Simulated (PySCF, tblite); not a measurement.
Isomers of C6H9N3. Level: GFN2-xTB in tblite, geometry and Hessian alike; calculated harmonic values, unscaled, isolated species. The method is semi-empirical: single wavenumbers can be off by several per cent or more. One conformer each.

Electronic energies: PBE0/pcSseg-1 single points on the GFN2-xTB geometries (PySCF, gas phase).

```csv
SMILES,"electronic energy, lowest = 0 (kcal/mol)"
C=Cn1nncc1CC,15.2
C=Cc1nnn(C)c1C,8.9
CCc1ncc(C)nn1,0.0
C=Cn1nc(C)c(C)n1,2.3
C=Cc1c(C)nnn1C,9.6
C=Cc1cnn(CC)n1,6.0
c1cn(C2CCC2)nn1,16.9
Cc1cn(C2CC2)nn1,17.5
```

Problem. How do GFN2-xTB zero-point energies change the relative energies?

Solution. 
```json
{"SMILES": "CCc1ncc(C)nn1", "ZPE (kcal/mol)": "90.4", "of it from modes above 1550 cm⁻¹": "41.2", "electronic (kcal/mol)": "0.0", "with ZPE, lowest = 0 (kcal/mol)": "0.0", "lowest mode (cm⁻¹)": "11", "rings": "1"}
{"SMILES": "C=Cn1nc(C)c(C)n1", "ZPE (kcal/mol)": "90.4", "of it from modes above 1550 cm⁻¹": "44.0", "electronic (kcal/mol)": "2.3", "with ZPE, lowest = 0 (kcal/mol)": "2.2", "lowest mode (cm⁻¹)": "80", "rings": "1"}
{"SMILES": "C=Cc1cnn(CC)n1", "ZPE (kcal/mol)": "91.1", "of it from modes above 1550 cm⁻¹": "41.9", "electronic (kcal/mol)": "6.0", "with ZPE, lowest = 0 (kcal/mol)": "6.6", "lowest mode (cm⁻¹)": "17", "rings": "1"}
{"SMILES": "C=Cc1nnn(C)c1C", "ZPE (kcal/mol)": "90.3", "of it from modes above 1550 cm⁻¹": "43.8", "electronic (kcal/mol)": "8.9", "with ZPE, lowest = 0 (kcal/mol)": "8.7", "lowest mode (cm⁻¹)": "77", "rings": "1"}
{"SMILES": "C=Cc1c(C)nnn1C", "ZPE (kcal/mol)": "90.5", "of it from modes above 1550 cm⁻¹": "43.8", "electronic (kcal/mol)": "9.6", "with ZPE, lowest = 0 (kcal/mol)": "9.7", "lowest mode (cm⁻¹)": "42", "rings": "1"}
{"SMILES": "C=Cn1nncc1CC", "ZPE (kcal/mol)": "91.1", "of it from modes above 1550 cm⁻¹": "41.9", "electronic (kcal/mol)": "15.2", "with ZPE, lowest = 0 (kcal/mol)": "15.9", "lowest mode (cm⁻¹)": "55", "rings": "1"}
{"SMILES": "c1cn(C2CCC2)nn1", "ZPE (kcal/mol)": "92.8", "of it from modes above 1550 cm⁻¹": "39.3", "electronic (kcal/mol)": "16.9", "with ZPE, lowest = 0 (kcal/mol)": "19.3", "lowest mode (cm⁻¹)": "27", "rings": "2"}
{"SMILES": "Cc1cn(C2CC2)nn1", "ZPE (kcal/mol)": "91.5", "of it from modes above 1550 cm⁻¹": "39.7", "electronic (kcal/mol)": "17.5", "with ZPE, lowest = 0 (kcal/mol)": "18.5", "lowest mode (cm⁻¹)": "33", "rings": "2"}
```

The zero-point energies span 2.5 kcal/mol, from `C=Cc1nnn(C)c1C` to `c1cn(C2CCC2)nn1`. The lowest isomer stays, but the order above it changes.

Problem. And how do the electronic energies of GFN2-xTB itself compare?

Solution. `CCc1ncc(C)nn1` 1.4; `C=Cn1nc(C)c(C)n1` 0.0; `C=Cc1cnn(CC)n1` 6.5; `C=Cc1nnn(C)c1C` 7.8; `C=Cc1c(C)nnn1C` 7.6; `C=Cn1nncc1CC` 10.4; `c1cn(C2CCC2)nn1` 3.3; `Cc1cn(C2CC2)nn1` 7.0 kcal/mol, lowest = 0. Against the energies above, taken from the same isomer `CCc1ncc(C)nn1`, the largest difference is 15.0 kcal/mol.

Problem. What do entropy and thermal enthalpy add at 298.15 K and 1 bar (rigid rotor, harmonic oscillator, one conformer each)?

Solution. 
```
          SMILES  point group  symmetry number  S (cal/(mol K))  H − H(0) (kcal/mol)  ZPE + H − H(0) − TS (kcal/mol)
C=Cn1nc(C)c(C)n1           Cs                1             95.1                 6.54                            68.5
    C=Cn1nncc1CC           C1                1             92.5                 6.13                            69.7
 c1cn(C2CCC2)nn1           Cs                1             88.9                 5.38                            71.7
```

Not tabulated: `CCc1ncc(C)nn1` (lowest mode only 11 cm⁻¹); `C=Cc1cnn(CC)n1` (lowest mode only 17 cm⁻¹); `C=Cc1nnn(C)c1C` (point group not settled); `C=Cc1c(C)nnn1C` (point group not settled); `Cc1cn(C2CC2)nn1` (point group not settled).

Wall-clock times with 18 atoms in the input, where recorded: PBE0/pcSseg-1 NMR shielding in PySCF (8 runs), 24 to 94 s each. They ran on one thread of Arm Neoverse V1 or Arm Neoverse V2 (where recorded). The times give a sense of scale. Some hosts were shared, so the times are rough.
